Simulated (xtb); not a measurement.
xtb input (GFN1-xTB):

```bash
xtb mol.xyz --gfn 1 --opt tight --chrg -1 --uhf 1
```
mol.xyz:
```
6

B      0.00005098     0.01358406     0.82045483
B     -0.00005098    -0.01358406    -0.82045483
H      1.01557123     0.03272412     1.49609666
H     -1.01538528     0.01682331     1.49648612
H      1.01538528    -0.01682331    -1.49648612
H     -1.01557123    -0.03272412    -1.49609666
```

Output:

```
           -------------------------------------------------
          |                Calculation Setup                |
           -------------------------------------------------

           -------------------------------------------------
          |                 G F N 1 - x T B                 |
           -------------------------------------------------

        Reference                      10.1021/acs.jctc.7b00118
      * Hamiltonian:
        H0-scaling (s, p, d)           1.850000    2.250000    2.000000
        zeta-weighting                 0.000000
      * Dispersion:
        s8                             2.400000
        a1                             0.630000
        a2                             5.000000
        s9                             0.000000
      * Repulsion:
        kExp                           1.500000
        rExp                           1.000000
      * Coulomb:
        alpha                          2.000000
        third order                    atomic
        anisotropic                    false
      * Halogen bond correction:
        rad-scale                      1.300000
        damping                        0.440000

          ...................................................
          :                      SETUP                      :
          :.................................................:
          :  # basis functions                  16          :
          :  # atomic orbitals                  16          :
          :  # shells                           12          :
          :  # electrons                        11          :
          :  # halogen bonds                     0          :
          :  max. iterations                   250          :
          :  Hamiltonian                  GFN1-xTB          :
          :  restarted?                      false          :
          :  GBSA solvation                  false          :
          :  PC potential                    false          :
          :  electronic temp.          300.0000000     K    :
          :  accuracy                    1.0000000          :
          :  -> integral cutoff          0.2500000E+02      :
          :  -> integral neglect         0.1000000E-07      :
          :  -> SCF convergence          0.1000000E-05 Eh   :
          :  -> wf. convergence          0.2000000E-04 e    :
          :  Broyden damping             0.4000000          :
          :  net charge                         -1          :
          :  unpaired electrons                  1          :
          ...................................................

 iter      E             dE          RMSdq      gap      omega  full diag
   1     -5.1242233 -0.512422E+01  0.933E+00    4.11       0.0  T
   2     -5.1244379 -0.214657E-03  0.560E+00    4.11       1.0  T
   3     -5.1248941 -0.456174E-03  0.362E-01    4.11       1.0  T
   4     -5.1248511  0.429888E-04  0.430E-01    4.11       1.0  T
   5     -5.1249917 -0.140592E-03  0.954E-03    4.11       4.3  T
   6     -5.1249918 -0.623766E-07  0.231E-04    4.11     176.5  T
   7     -5.1249918 -0.375833E-10  0.271E-05    4.11    1504.6  T
[...]

         :::::::::::::::::::::::::::::::::::::::::::::::::::::
         ::                     SUMMARY                     ::
         :::::::::::::::::::::::::::::::::::::::::::::::::::::
         :: total energy              -5.073835235074 Eh    ::
         :: gradient norm              0.000076973591 Eh/a0 ::
         :: HOMO-LUMO gap              4.567015412458 eV    ::
         ::.................................................::
         :: SCC energy                -5.134789037487 Eh    ::
         :: -> electrostatic           0.127927935442 Eh    ::
         :: repulsion energy           0.061827634348 Eh    ::
         :: dispersion energy         -0.000873831935 Eh    ::
         :: halogen bond corr.         0.000000000000 Eh    ::
         :: add. restraining           0.000000000000 Eh    ::
         :: total charge              -1.000000000000 e     ::
         :::::::::::::::::::::::::::::::::::::::::::::::::::::

           -------------------------------------------------
          |                Property Printout                |
           -------------------------------------------------

    * Orbital Energies and Occupations

         #    Occupation            Energy/Eh            Energy/eV
      -------------------------------------------------------------
         1        2.0000           -0.3176945              -8.6449
         2        2.0000           -0.2828331              -7.6963
         3        2.0000           -0.2230608              -6.0698
         4        2.0000           -0.1844514              -5.0192
         5        2.0000           -0.1792853              -4.8786
         6        1.0000           -0.0863942              -2.3509 (HOMO)
         7                          0.0814405               2.2161 (LUMO)
         8                          0.1599613               4.3528
         9                          0.1743868               4.7453
        10                          0.1797366               4.8909
        11                          0.1993492               5.4246
        12                          0.3924221              10.6783
        13                          0.4071420              11.0789
        14                          0.5237943              14.2532
        15                          0.7336974              19.9649
        16                          0.7966010              21.6766
      -------------------------------------------------------------
                  HL-Gap            0.1678347 Eh            4.5670 eV
             Fermi-level           -0.0676583 Eh           -1.8411 eV

  Mulliken/CM5 charges         n(s)   n(p)   n(d)
     1B    -0.16108 -0.35796   1.037  2.124  0.000
     2B    -0.16108 -0.35796   1.037  2.124  0.000
     3H    -0.16946 -0.07102   1.169  0.000  0.000
     4H    -0.16946 -0.07102   1.169  0.000  0.000
     5H    -0.16946 -0.07102   1.169  0.000  0.000
     6H    -0.16946 -0.07102   1.169  0.000  0.000

Wiberg/Mayer (AO) data.
largest (>0.10) Wiberg bond orders for each atom

 ---------------------------------------------------------------------------
     #   Z sym  total        # sym  WBO       # sym  WBO       # sym  WBO
 ---------------------------------------------------------------------------
     1   5 B    3.414 --     2 B    1.505     4 H    0.949     3 H    0.949
     2   5 B    3.414 --     1 B    1.505     5 H    0.949     6 H    0.949
     3   1 H    0.982 --     1 B    0.949
     4   1 H    0.982 --     1 B    0.949
     5   1 H    0.982 --     2 B    0.949
     6   1 H    0.982 --     2 B    0.949
 ---------------------------------------------------------------------------

Topologies differ in total number of bonds
Note: The following floating-point exceptions are signalling: IEEE_UNDERFLOW_FLAG IEEE_DENORMAL
normal termination of xtb
Writing topology from bond orders to xtbtopo.mol

 dipole moment from electron density (au)
     X       Y       Z
  -0.0000  -0.0000  -0.0000  total (Debye):    0.000

           -------------------------------------------------
          |                Geometry Summary                 |
           -------------------------------------------------

      molecular mass/u    :       25.6538191
   center of mass at/Å    :        0.0000000      -0.0000000      -0.0000000
  moments of inertia/u·Å² :        0.4107685E+01   0.2220478E+02   0.2631246E+02
rotational constants/cm⁻¹ :        0.4103925E+01   0.7591895E+00   0.6406711E+00

 * 5 selected distances

     #   Z          #   Z                                           value/Å
     1   5 B        2   5 B                                       1.5796879 (max)
     1   5 B        3   1 H                                       1.2173126
     1   5 B        4   1 H                                       1.2173126
     2   5 B        5   1 H                                       1.2173126 (min)
     2   5 B        6   1 H                                       1.2173126

 * 2 distinct bonds (by element types)

   Z      Z             #   av. dist./Å        max./Å        min./Å
   1 H    5 B           4     1.2173126     1.2173126     1.2173126
   5 B    5 B           1     1.5796879     1.5796879     1.5796879

optimized geometry written to: xtbopt.xyz

           -------------------------------------------------
          | TOTAL ENERGY               -5.073835235074 Eh   |
          | GRADIENT NORM               0.000076973591 Eh/α |
          | HOMO-LUMO GAP               4.567015412458 eV   |
           -------------------------------------------------

------------------------------------------------------------------------
------------------------------------------------------------------------
 total:
 SCF:
 ANC optimizer:
```
